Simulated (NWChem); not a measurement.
# CH2ClNOSi; SMILES Cl[Si@H]1N=CO1

```xyz
7

Cl     0.0035     1.8354    -0.2376
Si    -0.0851    -0.0317     0.5681
N     -1.1030    -1.2411    -0.2209
C      0.0245    -1.8012    -0.4751
O      1.1307    -1.1145    -0.0556
H     -0.0887     0.0691     2.0419
H      0.2033    -2.7654    -0.9760
```
Atoms are numbered in this order, from 1.

Level: PBE0/def2-SVP (NWChem), optimised geometry, unscaled harmonic frequencies. 

```json
[
 {"frequency (cm⁻¹)": "167", "IR intensity (km/mol)": "0.9"},
 {"frequency (cm⁻¹)": "201", "IR intensity (km/mol)": "1.5"},
 {"frequency (cm⁻¹)": "421", "IR intensity (km/mol)": "11.9"},
 {"frequency (cm⁻¹)": "569", "IR intensity (km/mol)": "94.3"},
 {"frequency (cm⁻¹)": "618", "IR intensity (km/mol)": "38.1"},
 {"frequency (cm⁻¹)": "683", "IR intensity (km/mol)": "3.8"},
 {"frequency (cm⁻¹)": "724", "IR intensity (km/mol)": "71.2"},
 {"frequency (cm⁻¹)": "850", "IR intensity (km/mol)": "237.5"},
 {"frequency (cm⁻¹)": "970", "IR intensity (km/mol)": "71.1"},
 {"frequency (cm⁻¹)": "1007", "IR intensity (km/mol)": "11.1"},
 {"frequency (cm⁻¹)": "1147", "IR intensity (km/mol)": "169.2"},
 {"frequency (cm⁻¹)": "1303", "IR intensity (km/mol)": "10.9"},
 {"frequency (cm⁻¹)": "1630", "IR intensity (km/mol)": "159.4"},
 {"frequency (cm⁻¹)": "2324", "IR intensity (km/mol)": "79.9"},
 {"frequency (cm⁻¹)": "3166", "IR intensity (km/mol)": "16.5"}
]
```

```yaml
zero_point_energy: 22.5 kcal/mol
thermal correction to the enthalpy at 298.15 K (with zero-point energy): 26.3 kcal/mol
heat capacity Cv: 16.6 cal/(mol K)
entropy at 298.15 K and 1 atm (symmetry number 1): 73.8 cal/(mol K)
dipole_moment: 1.13 D
```

Rigid rotor and harmonic oscillator.
